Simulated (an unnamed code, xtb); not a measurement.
**Two structures of CCl2Li+**

Structure X is a singlet given by its coordinates and structure Y is a singlet given by its coordinates. Both are isolated ions in the gas phase, relaxed with B3LYP-D3(BJ)/def2-SVP.

X (Å):

```json
{"atom": "C", "x (Å)": "-1.8728", "y (Å)": "-2.1437", "z (Å)": "-0.0392"}
{"atom": "Cl", "x (Å)": "-1.6298", "y (Å)": "-3.6840", "z (Å)": "0.5928"}
{"atom": "Cl", "x (Å)": "-1.3197", "y (Å)": "-1.9362", "z (Å)": "-1.6147"}
{"atom": "Li", "x (Å)": "-2.7859", "y (Å)": "-0.6153", "z (Å)": "1.0429"}
```

Close contacts (Å): C1–Cl2 1.68, C1–Cl3 1.68, C1–Li4 2.08.

Y (Å):

```xyz
4

C    -0.3253   -0.7775    0.6610
Cl    0.1199    0.1809    2.0714
Cl   -0.4826    0.3302   -0.7007
Li    0.1114    2.3142    0.7330
```

Close contacts (Å): C1–Cl2 1.76, C1–Cl3 1.76, Cl2–Li4 2.52, Cl3–Li4 2.52.

Runs give these differences E(Y) − E(X): GFN2-xTB +0.3 kcal/mol; HF/STO-3G +22.6 kcal/mol (at GFN2-xTB geometries); r2SCAN-D4/def2-SVP +31.5 kcal/mol (at GFN2-xTB geometries).

Question: Estimate E(Y) − E(X) at the level CCSD(T)/def2-TZVPP.

Answer: Calculated at CCSD(T)/def2-TZVPP: E(Y) − E(X) = +18.6 kcal/mol, so structure X lies lower.

Level by level:

| level | geometry | E(Y) − E(X) (kcal/mol) | departure from the last row (kcal/mol) | job, with rough time for the two |
| --- | --- | --- | --- | --- |
| GFN2-xTB | GFN2-xTB | +0.3 | −18.3 | optimisation |
| HF/STO-3G | GFN2-xTB | +22.6 | +4.0 | single point, 0.65 s |
| r2SCAN-D4/def2-SVP | GFN2-xTB | +31.5 | +12.9 | single point, 4.5 s |
| B3LYP-D3(BJ)/def2-SVP | B3LYP-D3(BJ)/def2-SVP | +21.1 | +2.5 | optimisation, 31 s |
| HF/def2-TZVPP | B3LYP-D3(BJ)/def2-SVP | +18.6 | 0.0 | part of the CCSD(T) run |
| MP2/def2-TZVPP | B3LYP-D3(BJ)/def2-SVP | +21.6 | +3.0 | part of the CCSD(T) run |
| CCSD(T)/def2-TZVPP | B3LYP-D3(BJ)/def2-SVP | +18.6 |  | single point, 63 s |

GFN2-xTB finds them nearly level. The largest departure from CCSD(T)/def2-TZVPP is that of GFN2-xTB, 18.3 kcal/mol.

With harmonic frequencies from B3LYP-D3(BJ)/def2-SVP (ideal gas, rigid rotor, one conformer each, 298.15 K, 1 atm): on the last row, ΔE + ΔZPE = +17.6, ΔH = +17.9, ΔG = +17.3 kcal/mol.

The T1 diagnostic of structures X and Y is large, so the coupled-cluster value is less sure. The correlated steps freeze 11 core orbitals; the last core shell of Li is correlated, in a basis made for valence electrons. Run with the unnamed code, xtb 6.7.1; the last row on 1 thread of Intel(R) Xeon(R) Processor @ 2.50GHz (Skylake/Cascade Lake) on a shared host.
